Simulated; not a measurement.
The same path of CH7AlN2 + ClH (13 atoms, charge 0, multiplicity 1) was run 3 times with different band settings. Lost on the way: Al1–C2, H5–Cl6. Made: Al1–Cl6, C2–H5.

These are results of an electronic-structure code, RKS B3LYP-D4/def2-SVP, not measurements.

Relaxed end points:

```xyz
13
Properties=species:S:1:pos:R:3
Al -0.468 -0.252 -0.147
C 0.091 1.627 -0.009
N -1.325 -1.031 1.205
N -0.343 -1.108 -1.704
H 2.524 0.673 0.801
Cl 2.629 -0.611 0.896
H -0.733 2.306 -0.291
H 0.935 1.867 -0.680
H 0.384 1.904 1.019
H -1.696 -1.976 1.213
H -1.461 -0.608 2.117
H -0.647 -2.059 -1.890
H 0.110 -0.732 -2.531
```

```xyz
13
Properties=species:S:1:pos:R:3
Al 0.114 -1.256 0.090
C 0.571 1.995 0.083
N -1.128 -1.169 1.344
N -0.237 -1.277 -1.643
H 1.608 1.811 0.397
Cl 2.136 -1.395 0.697
H 0.388 1.494 -0.880
H 0.398 3.076 -0.028
H -0.117 1.590 0.840
H -2.131 -1.130 1.194
H -0.923 -1.166 2.338
H -1.157 -1.232 -2.069
H 0.478 -1.340 -2.361
```

Common settings: movable images 9; climbing image yes; spring 5.0 eV/Å²; optimiser quadratic models (default); start path through a guess of the saddle point; end points relaxed.

| run | force threshold | iteration limit |
| --- | --- | --- |
| 1 | 0.03 eV/Å | 53 |
| 2 | 0.5 eV/Å | 54 |
| 3 | 0.5 eV/Å | 48 |

(1) What does each run give, and how far can it be trusted?

Results:

(1) Run 1: converged after 14 iterations, highest image 0.323 eV above the first end. A vibrational analysis at the climbing image gives one clearly imaginary mode, 577i cm⁻¹: a first-order saddle point.
Run 2: converged after 5 iterations, highest image 0.369 eV above the first end. The threshold of 0.5 eV/Å is loose, so the images may lie well off the minimum-energy path. The order of the stationary point at the top wasn't checked.
Run 3: converged after 5 iterations, highest image 0.369 eV above the first end. The threshold of 0.5 eV/Å is loose, so the images may lie well off the minimum-energy path. The order of the stationary point at the top wasn't checked.
The orbitals stay closed-shell, which can raise the energy where a bond breaks towards radicals; this wasn't checked here.

Wall times: B3LYP-D4/def2-SVP relaxation (2 runs, 13 atoms), 31 to 37 s each; B3LYP-D4/def2-SVP vibrational analysis, 2.1 min; B3LYP-D4/def2-SVP path search (3 runs, 13 atoms), 2.1 to 4.8 min each. They ran on 2 threads of AMD EPYC 9R14 (Zen 4). Launch command: `dft run input.yaml --threads 2 --pin off --max-ram 3072MiB --backend cpu --events-out ev --progress --plain --runs-dir out`. The times give a sense of scale, and aren't a controlled comparison. The hosts were shared with other jobs. The program was a development build.
